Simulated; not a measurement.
Relaxation of Ge(OAc)2 (C4H6GeO4) with RKS PBE-D4/def2-SVP.

```sh
$ dft run in.yaml --threads 4 --pin off --events-out ev --progress --plain --max-ram 4787MiB
```

```yaml
crystal:
  periodic: [false, false, false]
  atoms:
    - {symbol: Ge, position_ang: [-1.229740, -1.597960, -0.005760]}
    - {symbol: O, position_ang: [-0.494160, -1.092790, 2.073360]}
    - {symbol: C, position_ang: [0.633440, -1.042380, 1.555430]}
    - {symbol: C, position_ang: [1.847820, -0.676960, 2.352410]}
    - {symbol: O, position_ang: [0.769180, -1.300390, 0.313780]}
    - {symbol: H, position_ang: [1.725490, -0.999560, 3.382480]}
    - {symbol: H, position_ang: [1.948980, 0.407230, 2.339320]}
    - {symbol: H, position_ang: [2.734730, -1.116980, 1.905760]}
    - {symbol: O, position_ang: [-0.920580, -0.749130, -2.075010]}
    - {symbol: C, position_ang: [-1.165770, 0.352300, -1.555240]}
    - {symbol: C, position_ang: [-1.121200, 1.621260, -2.349840]}
    - {symbol: O, position_ang: [-1.454810, 0.413430, -0.315120]}
    - {symbol: H, position_ang: [-1.426170, 1.426680, -3.374190]}
    - {symbol: H, position_ang: [-0.093530, 1.981270, -2.358980]}
    - {symbol: H, position_ang: [-1.753680, 2.373970, -1.888390]}
basis:
  gaussian: {orbitals: def2-SVP}
hamiltonian: {xc: pbe, dispersion: d4}
scf: {lower_state_search: "off"}
output: {orbitals: {seedname: orbitals}}
relax: {f_tol: 0.02, max_steps: 100}
```

Run time 63 s (4 threads of Arm Neoverse V1 on a shared host).

Positions (Å) and forces (eV/Å) at steps 1, 2, 3, 4, 5, 7, 10, 11, 13, 14, 15, 16, 19, 22, 23, 24, 25, 28 of 28:

```xyz
15
step=1 energy=-68916.6599 eV
Ge   -1.230   -1.598   -0.006    0.053    0.063    0.005
O    -0.494   -1.093    2.073   -1.487    0.131    0.544
C     0.633   -1.042    1.555    0.976    0.090    0.639
C     1.848   -0.677    2.352   -0.293   -0.224   -0.253
O     0.769   -1.300    0.314    0.020   -0.218   -1.547
H     1.725   -1.000    3.382   -0.065   -0.154    0.621
H     1.949    0.407    2.339    0.102    0.678    0.016
H     2.735   -1.117    1.906    0.568   -0.217   -0.236
O    -0.921   -0.749   -2.075    0.503   -1.397   -0.544
C    -1.166    0.352   -1.555   -0.138    0.971   -0.654
C    -1.121    1.621   -2.350   -0.150   -0.337    0.265
O    -1.455    0.413   -0.315   -0.232   -0.043    1.555
H    -1.426    1.427   -3.374   -0.146   -0.099   -0.622
H    -0.094    1.981   -2.359    0.633    0.259   -0.029
H    -1.754    2.374   -1.888   -0.344    0.498    0.242
15
step=2 energy=-68916.7645 eV
Ge   -1.241   -1.613   -0.006    0.221    0.288    0.005
O    -0.531   -1.006    2.046   -0.181   -0.244   -0.018
C     0.623   -1.045    1.539    0.176    0.602    0.256
C     1.847   -0.689    2.337   -0.112   -0.220   -0.051
O     0.752   -1.293    0.278   -0.092   -0.419   -0.289
H     1.706   -0.981    3.389    0.006   -0.021    0.156
H     1.979    0.406    2.300    0.011    0.162   -0.014
H     2.742   -1.163    1.908    0.145   -0.055   -0.042
O    -0.829   -0.762   -2.048   -0.171   -0.248    0.012
C    -1.164    0.341   -1.538    0.495    0.337   -0.265
C    -1.133    1.617   -2.334   -0.173   -0.162    0.059
O    -1.444    0.398   -0.280   -0.369   -0.198    0.296
H    -1.405    1.412   -3.381   -0.025   -0.001   -0.158
H    -0.101    2.010   -2.321    0.156    0.053    0.008
H    -1.801    2.370   -1.890   -0.088    0.125    0.045
15
step=3 energy=-68916.7820 eV
Ge   -1.242   -1.615   -0.006    0.040    0.051    0.004
O    -0.539   -1.008    2.042    0.289    0.118   -0.260
C     0.620   -1.013    1.528   -0.083   -0.379    0.217
C     1.849   -0.686    2.334   -0.052    0.096   -0.055
O     0.752   -1.335    0.275   -0.131    0.125    0.139
H     1.698   -0.971    3.392   -0.009    0.022   -0.056
H     2.005    0.413    2.294    0.033   -0.036    0.025
H     2.745   -1.180    1.910   -0.059    0.022    0.003
O    -0.829   -0.771   -2.045    0.034    0.290    0.250
C    -1.135    0.346   -1.528   -0.321   -0.153   -0.221
C    -1.131    1.620   -2.330    0.097   -0.026    0.053
O    -1.484    0.387   -0.277    0.144   -0.100   -0.127
H    -1.392    1.407   -3.385    0.024   -0.003    0.055
H    -0.101    2.036   -2.313   -0.042    0.022   -0.023
H    -1.817    2.369   -1.892    0.036   -0.050   -0.005
15
step=4 energy=-68916.7874 eV
Ge   -1.218   -1.583   -0.005   -0.127   -0.165    0.002
O    -0.537   -0.962    2.043    0.091    0.097   -0.004
C     0.624   -1.002    1.551    0.066   -0.186   -0.126
C     1.860   -0.708    2.356   -0.117    0.002    0.002
O     0.756   -1.327    0.294    0.042    0.128    0.209
H     1.689   -0.993    3.409    0.033    0.007    0.028
H     2.074    0.381    2.328   -0.040   -0.002   -0.031
H     2.726   -1.241    1.930    0.065   -0.022    0.004
O    -0.786   -0.757   -2.046    0.067    0.105    0.000
C    -1.125    0.353   -1.551   -0.181    0.025    0.121
C    -1.154    1.625   -2.353    0.025   -0.111   -0.001
O    -1.476    0.393   -0.295    0.106    0.071   -0.200
H    -1.412    1.391   -3.401   -0.002    0.035   -0.031
H    -0.149    2.095   -2.347    0.009   -0.040    0.031
H    -1.873    2.336   -1.911   -0.038    0.058   -0.003
15
step=5 energy=-68916.7953 eV
Ge   -1.225   -1.593   -0.005    0.023    0.031    0.002
O    -0.531   -0.970    2.045    0.051   -0.001   -0.036
C     0.630   -1.022    1.551   -0.002    0.006   -0.039
C     1.862   -0.709    2.355   -0.044   -0.033    0.003
O     0.761   -1.334    0.295   -0.016    0.004    0.071
H     1.699   -0.980    3.415    0.013    0.011   -0.007
H     2.050    0.384    2.309   -0.011   -0.014   -0.012
H     2.742   -1.231    1.939    0.008    0.005    0.009
O    -0.795   -0.753   -2.048   -0.013    0.046    0.035
C    -1.145    0.354   -1.551    0.006    0.003    0.034
C    -1.155    1.627   -2.352   -0.021   -0.050   -0.003
O    -1.484    0.396   -0.296    0.007   -0.016   -0.067
H    -1.402    1.404   -3.407    0.008    0.015    0.006
H    -0.140    2.073   -2.328   -0.010   -0.014    0.012
H    -1.866    2.353   -1.920    0.002    0.009   -0.009
15
step=7 energy=-68916.7972 eV
Ge   -1.214   -1.577   -0.004   -0.003   -0.005   -0.001
O    -0.521   -0.945    2.036   -0.006   -0.002    0.022
C     0.643   -1.022    1.553   -0.034   -0.005   -0.021
C     1.870   -0.730    2.367    0.038    0.014    0.018
O     0.775   -1.340    0.300    0.017    0.002   -0.008
H     1.685   -0.956    3.433   -0.002    0.002   -0.007
H     2.096    0.354    2.282    0.001   -0.009    0.000
H     2.740   -1.292    1.983   -0.011   -0.001    0.004
O    -0.774   -0.738   -2.040   -0.001   -0.006   -0.021
C    -1.149    0.366   -1.554    0.004   -0.035    0.021
C    -1.178    1.629   -2.364    0.005    0.040   -0.018
O    -1.493    0.408   -0.302   -0.002    0.017    0.007
H    -1.374    1.397   -3.427    0.002   -0.001    0.008
H    -0.180    2.110   -2.300   -0.010   -0.001    0.001
H    -1.927    2.337   -1.964    0.002   -0.011   -0.004
15
step=10 energy=-68916.7980 eV
Ge   -1.200   -1.558   -0.004   -0.007   -0.007   -0.002
O    -0.510   -0.931    2.040    0.015    0.001   -0.012
C     0.655   -1.020    1.562   -0.003    0.000    0.040
C     1.884   -0.753    2.386    0.036    0.026    0.008
O     0.791   -1.330    0.308   -0.011    0.010   -0.028
H     1.667   -0.914    3.458    0.014    0.011   -0.054
H     2.177    0.310    2.245   -0.009   -0.074    0.010
H     2.727   -1.385    2.046   -0.057    0.042    0.022
O    -0.766   -0.725   -2.045    0.015    0.017    0.018
C    -1.148    0.378   -1.563   -0.045   -0.012   -0.046
C    -1.204    1.636   -2.383    0.029    0.045   -0.008
O    -1.489    0.425   -0.310    0.029   -0.002    0.028
H    -1.328    1.389   -3.454    0.009    0.015    0.058
H    -0.240    2.178   -2.260   -0.072   -0.025   -0.010
H    -2.016    2.301   -2.027    0.056   -0.047   -0.022
15
step=11 energy=-68916.7978 eV rejected
Ge   -1.202   -1.560   -0.003    0.021    0.017    0.001
O    -0.510   -0.937    2.042    0.011   -0.002   -0.020
C     0.654   -1.021    1.560    0.001    0.005    0.038
C     1.884   -0.751    2.382    0.038    0.023    0.017
O     0.789   -1.329    0.306   -0.018    0.000   -0.017
H     1.665   -0.893    3.458    0.015    0.010   -0.067
H     2.188    0.307    2.224   -0.012   -0.081    0.009
H     2.722   -1.397    2.054   -0.057    0.049    0.023
O    -0.768   -0.726   -2.045   -0.065   -0.001    0.004
C    -1.158    0.375   -1.563    0.158    0.037    0.001
C    -1.203    1.637   -2.380   -0.030    0.033   -0.032
O    -1.484    0.425   -0.307   -0.051   -0.030    0.004
H    -1.304    1.393   -3.455    0.006    0.022    0.070
H    -0.246    2.185   -2.236   -0.079   -0.042   -0.002
H    -2.027    2.294   -2.037    0.062   -0.041   -0.029
15
step=13 energy=-68916.7996 eV
Ge   -1.206   -1.567   -0.004    0.004    0.005    0.000
O    -0.514   -0.943    2.042   -0.001   -0.007   -0.001
C     0.649   -1.021    1.558    0.001    0.020   -0.007
C     1.881   -0.745    2.373    0.009    0.002    0.013
O     0.781   -1.327    0.301    0.000   -0.008    0.008
H     1.662   -0.861    3.450    0.006    0.005   -0.021
H     2.200    0.303    2.190   -0.008   -0.024   -0.002
H     2.709   -1.407    2.059   -0.007    0.008    0.007
O    -0.776   -0.731   -2.045   -0.009   -0.005    0.000
C    -1.150    0.372   -1.559    0.027    0.010    0.009
C    -1.195    1.636   -2.370   -0.002    0.009   -0.015
O    -1.483    0.417   -0.303   -0.011   -0.003   -0.008
H    -1.273    1.397   -3.447    0.004    0.008    0.023
H    -0.253    2.198   -2.204   -0.023   -0.015    0.003
H    -2.033    2.278   -2.041    0.010   -0.005   -0.008
15
step=14 energy=-68916.7999 eV
Ge   -1.212   -1.574   -0.004    0.004    0.000    0.003
O    -0.516   -0.953    2.044   -0.005    0.022   -0.005
C     0.645   -1.018    1.553    0.003   -0.054   -0.015
C     1.879   -0.738    2.362    0.024    0.040    0.025
O     0.774   -1.328    0.296    0.007    0.016    0.023
H     1.656   -0.809    3.442    0.013    0.005   -0.047
H     2.227    0.294    2.137   -0.017   -0.052    0.007
H     2.692   -1.432    2.074   -0.012    0.015    0.013
O    -0.784   -0.735   -2.046   -0.014   -0.011   -0.007
C    -1.151    0.368   -1.555    0.045    0.016    0.034
C    -1.189    1.635   -2.360    0.006    0.030   -0.034
O    -1.481    0.411   -0.298   -0.023    0.000   -0.028
H    -1.218    1.403   -3.440    0.001    0.017    0.052
H    -0.268    2.221   -2.148   -0.052   -0.039   -0.004
H    -2.055    2.255   -2.059    0.020   -0.006   -0.018
15
step=15 energy=-68916.8001 eV
Ge   -1.213   -1.574   -0.004    0.002    0.006    0.001
O    -0.516   -0.951    2.043    0.000   -0.023    0.006
C     0.645   -1.024    1.554   -0.005    0.066   -0.043
C     1.880   -0.738    2.360    0.027    0.006    0.032
O     0.773   -1.329    0.296    0.010   -0.027    0.031
H     1.655   -0.795    3.441    0.016    0.002   -0.046
H     2.232    0.289    2.122   -0.025   -0.056    0.004
H     2.690   -1.439    2.082   -0.011    0.019    0.018
O    -0.784   -0.735   -2.046   -0.003   -0.008   -0.003
C    -1.150    0.368   -1.554    0.015    0.009    0.029
C    -1.188    1.636   -2.358    0.015    0.034   -0.031
O    -1.483    0.409   -0.297   -0.011    0.003   -0.025
H    -1.205    1.405   -3.439    0.000    0.017    0.052
H    -0.274    2.227   -2.134   -0.054   -0.037   -0.006
H    -2.061    2.250   -2.065    0.024   -0.010   -0.018
15
step=16 energy=-68916.8001 eV rejected
Ge   -1.218   -1.580   -0.003    0.016    0.022   -0.001
O    -0.516   -0.948    2.038   -0.001   -0.006    0.008
C     0.644   -1.025    1.548    0.000   -0.033    0.037
C     1.880   -0.737    2.352   -0.020    0.010   -0.005
O     0.771   -1.341    0.294    0.010   -0.015   -0.032
H     1.655   -0.762    3.433   -0.013    0.010    0.005
H     2.234    0.278    2.082    0.041    0.026    0.018
H     2.689   -1.448    2.100   -0.018   -0.007   -0.025
O    -0.780   -0.734   -2.040   -0.005    0.008   -0.003
C    -1.151    0.367   -1.548   -0.042   -0.021   -0.042
C    -1.187    1.637   -2.350    0.016   -0.019    0.003
O    -1.493    0.405   -0.295   -0.010    0.008    0.033
H    -1.173    1.412   -3.431    0.014   -0.008   -0.006
H    -0.285    2.230   -2.096    0.015    0.043   -0.016
H    -2.071    2.246   -2.085   -0.003   -0.018    0.025
15
step=19 energy=-68916.8011 eV
Ge   -1.217   -1.579   -0.004    0.002    0.003    0.001
O    -0.514   -0.948    2.039   -0.001    0.002   -0.001
C     0.646   -1.024    1.548   -0.001   -0.020    0.013
C     1.883   -0.737    2.350    0.036    0.034    0.011
O     0.771   -1.342    0.294    0.001    0.006   -0.010
H     1.649   -0.719    3.430    0.012   -0.001   -0.047
H     2.276    0.257    2.047   -0.007   -0.056    0.025
H     2.670   -1.485    2.125   -0.041    0.034    0.010
O    -0.782   -0.733   -2.041    0.000    0.004    0.001
C    -1.152    0.368   -1.548   -0.016   -0.011   -0.014
C    -1.188    1.639   -2.348    0.022    0.044   -0.013
O    -1.495    0.405   -0.295    0.005    0.003    0.009
H    -1.127    1.417   -3.430   -0.003    0.012    0.050
H    -0.316    2.263   -2.057   -0.055   -0.022   -0.024
H    -2.102    2.219   -2.111    0.046   -0.032   -0.012
15
step=22 energy=-68916.8020 eV
Ge   -1.209   -1.568   -0.002    0.000    0.000    0.000
O    -0.507   -0.941    2.040    0.005   -0.008    0.003
C     0.653   -1.021    1.551   -0.004    0.028   -0.006
C     1.891   -0.749    2.358    0.028   -0.016   -0.001
O     0.779   -1.332    0.295    0.000   -0.009    0.003
H     1.644   -0.682    3.432    0.006    0.004   -0.010
H     2.335    0.211    2.021   -0.013   -0.022    0.009
H     2.645   -1.538    2.174   -0.020    0.022    0.008
O    -0.779   -0.726   -2.043   -0.014    0.001   -0.006
C    -1.153    0.375   -1.552    0.042    0.007    0.012
C    -1.201    1.643   -2.356   -0.024    0.025    0.000
O    -1.487    0.416   -0.296   -0.014   -0.005   -0.003
H    -1.086    1.422   -3.432    0.002    0.008    0.012
H    -0.375    2.307   -2.027   -0.021   -0.021   -0.010
H    -2.150    2.181   -2.162    0.027   -0.015   -0.009
15
step=23 energy=-68916.7972 eV rejected
Ge   -1.199   -1.553    0.000   -0.018   -0.022   -0.003
O    -0.498   -0.932    2.042    0.010    0.067   -0.009
C     0.663   -1.006    1.552    0.011   -0.154    0.028
C     1.902   -0.765    2.368    0.184    0.041   -0.025
O     0.790   -1.321    0.297   -0.004    0.061   -0.013
H     1.638   -0.628    3.434    0.049    0.002   -0.097
H     2.422    0.144    1.984   -0.100   -0.174    0.090
H     2.607   -1.619    2.243   -0.148    0.174    0.028
O    -0.776   -0.716   -2.045    0.063    0.022    0.009
C    -1.141    0.388   -1.554   -0.153   -0.024   -0.020
C    -1.219    1.649   -2.367    0.003    0.207    0.021
O    -1.479    0.429   -0.299    0.061    0.010    0.013
H    -1.027    1.430   -3.435   -0.014    0.052    0.114
H    -0.463    2.376   -1.985   -0.161   -0.153   -0.100
H    -2.220    2.123   -2.233    0.216   -0.107   -0.034
15
step=24 energy=-68916.7571 eV rejected
Ge   -1.211   -1.569   -0.003   -0.040   -0.003   -0.017
O    -0.506   -0.934    2.041   -0.019    0.103   -0.032
C     0.653   -1.004    1.548   -0.001   -0.332    0.130
C     1.893   -0.757    2.360   -0.141    0.181    0.005
O     0.778   -1.334    0.297    0.008    0.115   -0.056
H     1.649   -0.676    3.434   -0.025   -0.027   -0.017
H     2.342    0.196    2.022    0.092    0.064   -0.016
H     2.636   -1.552    2.182    0.065   -0.094   -0.039
O    -0.784   -0.724   -2.047    0.424    0.130    0.154
C    -1.097    0.389   -1.538   -1.220   -0.342   -0.314
C    -1.206    1.646   -2.358    0.469   -0.040    0.068
O    -1.503    0.412   -0.301    0.462    0.119    0.056
H    -1.089    1.424   -3.433   -0.004   -0.046    0.022
H    -0.393    2.328   -2.045    0.035    0.168   -0.017
H    -2.162    2.157   -2.160   -0.104    0.003    0.074
15
step=25 energy=-68916.8023 eV
Ge   -1.206   -1.563   -0.002    0.002    0.003   -0.001
O    -0.505   -0.937    2.041    0.003    0.006   -0.002
C     0.656   -1.016    1.552   -0.003   -0.014    0.002
C     1.894   -0.755    2.362    0.015    0.001   -0.003
O     0.782   -1.328    0.296    0.000    0.005    0.003
H     1.644   -0.672    3.434    0.005    0.002   -0.009
H     2.356    0.193    2.017   -0.008   -0.015    0.006
H     2.636   -1.559    2.191   -0.013    0.013    0.004
O    -0.776   -0.723   -2.044    0.001    0.004    0.001
C    -1.149    0.379   -1.553   -0.004   -0.003    0.004
C    -1.207    1.645   -2.360   -0.004    0.016    0.002
O    -1.484    0.420   -0.298    0.002    0.000   -0.007
H    -1.075    1.425   -3.434    0.001    0.005    0.010
H    -0.399    2.324   -2.021   -0.014   -0.013   -0.006
H    -2.168    2.166   -2.180    0.016   -0.009   -0.006
15
step=28 energy=-68916.8026 eV
Ge   -1.201   -1.555   -0.001    0.001    0.001   -0.001
O    -0.499   -0.927    2.041    0.003    0.001   -0.002
C     0.662   -1.014    1.554   -0.001   -0.007    0.004
C     1.901   -0.765    2.366    0.008    0.011   -0.001
O     0.788   -1.325    0.298   -0.001    0.003    0.000
H     1.645   -0.637    3.433    0.008   -0.003   -0.015
H     2.399    0.153    1.991   -0.007   -0.019    0.009
H     2.616   -1.600    2.231   -0.013    0.014    0.004
O    -0.769   -0.715   -2.044    0.000    0.001    0.002
C    -1.148    0.385   -1.555   -0.007    0.001    0.001
C    -1.219    1.648   -2.365    0.008    0.011    0.000
O    -1.483    0.426   -0.299    0.004    0.000   -0.004
H    -1.038    1.433   -3.433   -0.005    0.007    0.017
H    -0.450    2.357   -1.994   -0.018   -0.012   -0.009
H    -2.204    2.135   -2.222    0.019   -0.010   -0.005
```
